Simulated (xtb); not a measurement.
H$_{6}$B$_{2}$, singlet, from a rough starting geometry; GFN2-xTB (xtb).

xtb was given this input:
```
$ xtb mol.xyz --gfn 2 --opt vtight --json

# file mol.xyz
8

B      0.91032356    -0.00878184    -0.01521534
B     -0.91079846    -0.04106157    -0.00437010
H     -0.01872098     0.95809897     0.00834228
H      1.51117840     0.02362875     0.99835664
H      1.47774498    -0.01792641    -0.99985367
H     -0.00947155    -0.96062889     0.03994740
H     -1.52271989     0.00982503     1.02614833
H     -1.50955247     0.01973462    -1.03361254
```

### Question
What does xtb print? Leave out banner, timings and long lists.

### Answer

```
   ID    Z sym.   atoms
    1    5 B      1, 2
    2    1 H      3-8

           -------------------------------------------------
          |                Calculation Setup                |
           -------------------------------------------------

           -------------------------------------------------
          |                 G F N 2 - x T B                 |
           -------------------------------------------------

          ...................................................
          :                      SETUP                      :
          :.................................................:
          :  # basis functions                  14          :
          :  # atomic orbitals                  14          :
          :  # shells                           10          :
          :  # electrons                        12          :
          :  max. iterations                   250          :
          :  Hamiltonian                  GFN2-xTB          :
          :  restarted?                      false          :
          :  GBSA solvation                  false          :
          :  PC potential                    false          :
          :  electronic temp.          300.0000000     K    :
          :  accuracy                    1.0000000          :
          :  -> integral cutoff          0.2500000E+02      :
          :  -> integral neglect         0.1000000E-07      :
          :  -> SCF convergence          0.1000000E-05 Eh   :
          :  -> wf. convergence          0.1000000E-03 e    :
          :  Broyden damping             0.4000000          :
          :  net charge                          0          :
          :  unpaired electrons                  0          :
          ...................................................

 iter      E             dE          RMSdq      gap      omega  full diag
   1     -5.2721169 -0.527212E+01  0.108E+01    7.56       0.0  T
   2     -5.5501679 -0.278051E+00  0.734E+00    5.29       1.0  T
   3     -5.5614071 -0.112392E-01  0.335E+00    5.40       1.0  T
   4     -5.5615080 -0.100921E-03  0.729E-01    5.47       1.0  T
   5     -5.5640639 -0.255582E-02  0.315E-01    5.55       1.0  T
   6     -5.5635352  0.528642E-03  0.301E-01    5.66       1.0  T
   7     -5.5641708 -0.635611E-03  0.693E-02    5.59       1.0  T
   8     -5.5641611  0.976377E-05  0.438E-02    5.59       1.0  T
   9     -5.5641748 -0.137685E-04  0.551E-03    5.58       6.4  T
  10     -5.5641750 -0.142951E-06  0.882E-04    5.58      40.1  T
  11     -5.5641750 -0.107423E-08  0.342E-04    5.58     103.4  T

   *** convergence criteria satisfied after 11 iterations ***

         :::::::::::::::::::::::::::::::::::::::::::::::::::::
         ::                     SUMMARY                     ::
         :::::::::::::::::::::::::::::::::::::::::::::::::::::
         :: total energy              -5.503132221575 Eh    ::
         :: gradient norm              0.036632863091 Eh/a0 ::
         :: HOMO-LUMO gap              5.577129094395 eV    ::
         ::.................................................::
         :: SCC energy                -5.564174812411 Eh    ::
         :: -> isotropic ES            0.043420892978 Eh    ::
         :: -> anisotropic ES          0.005718140246 Eh    ::
         :: -> anisotropic XC          0.003257130892 Eh    ::
         :: -> dispersion             -0.002437958630 Eh    ::
         :: repulsion energy           0.061042590836 Eh    ::
         :: add. restraining           0.000000000000 Eh    ::
         :: total charge              -0.000000000000 e     ::
         :::::::::::::::::::::::::::::::::::::::::::::::::::::

      -----------------------------------------------------------
     |                   =====================                   |
     |                        A N C O P T                        |
     |                   =====================                   |
     |               Approximate Normal Coordinate               |
     |                Rational Function Optimizer                |
      -----------------------------------------------------------
      -----------------------------------------------------------
     |                   =====================                   |
     |                        A N C O P T                        |
     |                   =====================                   |
     |               Approximate Normal Coordinate               |
     |                Rational Function Optimizer                |
      -----------------------------------------------------------

          ...................................................
          :                      SETUP                      :
          :.................................................:
          :   optimization level         verytight          :
          :   max. optcycles                   200          :
          :   ANC micro-cycles                  20          :
          :   degrees of freedom                18          :
          :.................................................:
          :   RF solver                   davidson          :
          :   write xtbopt.log                true          :
          :   linear?                        false          :
          :   energy convergence         0.1000000E-06 Eh   :
          :   grad. convergence          0.2000000E-03 Eh/α :
          :   maxmium RF displ.          1.0000000          :
          :   Hlow (freq-cutoff)         0.1000000E-01      :
          :   Hmax (freq-cutoff)         5.0000000          :
          :   S6 in model hess.         20.0000000          :
          ...................................................

generating ANC from exact Hessian ...
Using Lindh-Hessian (1995)
 Shifting diagonal of input Hessian by    3.4105486546062514E-003
 Lowest  eigenvalues of input Hessian
    0.000000    0.000000    0.000000    0.000000    0.000000    0.000000
[...]
 * total energy  :    -5.5031322 Eh     change       -0.9068746E-09 Eh
 * total energy  :    -5.5045411 Eh     change       -0.1408893E-02 Eh
 * total energy  :    -5.5048933 Eh     change       -0.3522226E-03 Eh
 * total energy  :    -5.5049469 Eh     change       -0.5353528E-04 Eh
 * total energy  :    -5.5049641 Eh     change       -0.1726402E-04 Eh
 * total energy  :    -5.5049678 Eh     change       -0.3698238E-05 Eh
 * total energy  :    -5.5049692 Eh     change       -0.1347686E-05 Eh
 * total energy  :    -5.5049698 Eh     change       -0.6625788E-06 Eh
 * total energy  :    -5.5049699 Eh     change       -0.7901867E-07 Eh
   *** GEOMETRY OPTIMIZATION CONVERGED AFTER 9 ITERATIONS ***
[...]
          :  -> integral cutoff          0.2500000E+02      :
          :  -> integral neglect         0.1000000E-07      :
          :  -> SCF convergence          0.1000000E-05 Eh   :
          :  -> wf. convergence          0.1000000E-03 e    :
          :  Broyden damping             0.4000000          :
          :  net charge                          0          :
          :  unpaired electrons                  0          :
          ...................................................

 iter      E             dE          RMSdq      gap      omega  full diag
   1     -5.5674561 -0.556746E+01  0.737E-06    5.61       0.0  T
   2     -5.5674561 -0.124345E-13  0.412E-06    5.61    8573.3  T
   3     -5.5674561  0.373035E-13  0.295E-06    5.61   11992.5  T

   *** convergence criteria satisfied after 3 iterations ***

         :::::::::::::::::::::::::::::::::::::::::::::::::::::
         ::                     SUMMARY                     ::
         :::::::::::::::::::::::::::::::::::::::::::::::::::::
         :: total energy              -5.504969924455 Eh    ::
         :: gradient norm              0.000048539177 Eh/a0 ::
         :: HOMO-LUMO gap              5.612427308883 eV    ::
         ::.................................................::
         :: SCC energy                -5.567455958984 Eh    ::
         :: -> isotropic ES            0.043893863900 Eh    ::
         :: -> anisotropic ES          0.005470776953 Eh    ::
         :: -> anisotropic XC          0.003019897039 Eh    ::
         :: -> dispersion             -0.002433987969 Eh    ::
         :: repulsion energy           0.062486034529 Eh    ::
         :: add. restraining           0.000000000000 Eh    ::
         :: total charge              -0.000000000000 e     ::
         :::::::::::::::::::::::::::::::::::::::::::::::::::::

           -------------------------------------------------
          |                Property Printout                |
           -------------------------------------------------

    * Orbital Energies and Occupations

         #    Occupation            Energy/Eh            Energy/eV
      -------------------------------------------------------------
         1        2.0000           -0.5295733             -14.4104
         2        2.0000           -0.4777735             -13.0009
         3        2.0000           -0.4337953             -11.8042
         4        2.0000           -0.4333470             -11.7920
         5        2.0000           -0.4212908             -11.4639
         6        2.0000           -0.4091095             -11.1324 (HOMO)
         7                         -0.2028566              -5.5200 (LUMO)
         8                          0.1545691               4.2060
         9                          0.1788440               4.8666
        10                          0.2495105               6.7895
        11                          0.3020672               8.2197
        12                          0.3685155              10.0278
        13                          0.4420504              12.0288
        14                          0.5219970              14.2043
      -------------------------------------------------------------
                  HL-Gap            0.2062529 Eh            5.6124 eV
             Fermi-level           -0.3059830 Eh           -8.3262 eV

     #   Z          covCN         q      C6AA      α(0)
     1   5 B        4.382     0.153    20.104     7.224
     2   5 B        4.381     0.153    20.103     7.224
     3   1 H        1.626     0.035     2.505     2.471
     4   1 H        0.938    -0.094     5.347     3.615
     5   1 H        0.938    -0.094     5.347     3.615
     6   1 H        1.626     0.035     2.504     2.470
     7   1 H        0.938    -0.094     5.347     3.615
     8   1 H        0.938    -0.094     5.347     3.615

 Mol. C6AA /au·bohr⁶  :        457.117505
 Mol. C8AA /au·bohr⁸  :       9952.405716
 Mol. α(0) /au        :         33.850734

Wiberg/Mayer (AO) data.
largest (>0.10) Wiberg bond orders for each atom

 ---------------------------------------------------------------------------
     #   Z sym  total        # sym  WBO       # sym  WBO       # sym  WBO
 ---------------------------------------------------------------------------
     1   5 B    3.513 --     5 H    0.980     4 H    0.980     2 B    0.548
                             6 H    0.496     3 H    0.496
     2   5 B    3.513 --     8 H    0.980     7 H    0.980     1 B    0.548
                             3 H    0.496     6 H    0.496
     3   1 H    0.999 --     2 B    0.496     1 B    0.496
     4   1 H    0.991 --     1 B    0.980
     5   1 H    0.991 --     1 B    0.980
     6   1 H    0.999 --     1 B    0.496     2 B    0.496
     7   1 H    0.991 --     2 B    0.980
     8   1 H    0.991 --     2 B    0.980
 ---------------------------------------------------------------------------

Topologies differ in total number of bonds
Writing topology from bond orders to xtbtopo.mol

molecular dipole:
                 x           y           z       tot (Debye)
 q only:       -0.000      -0.000      -0.000
   full:       -0.000      -0.000      -0.000       0.000
molecular quadrupole (traceless):
                xx          xy          yy          xz          yz          zz
 q only:       -1.598      -0.001       1.984       0.002      -0.025      -0.386
  q+dip:       -2.941      -0.000       1.678       0.006      -0.004       1.263
   full:       -3.223      -0.001       3.379       0.004      -0.037      -0.157

optimized geometry written to: xtbopt.xyz

           -------------------------------------------------
          | TOTAL ENERGY               -5.504969924455 Eh   |
          | GRADIENT NORM               0.000048539177 Eh/α |
          | HOMO-LUMO GAP               5.612427308883 eV   |
           -------------------------------------------------

normal termination of xtb
```
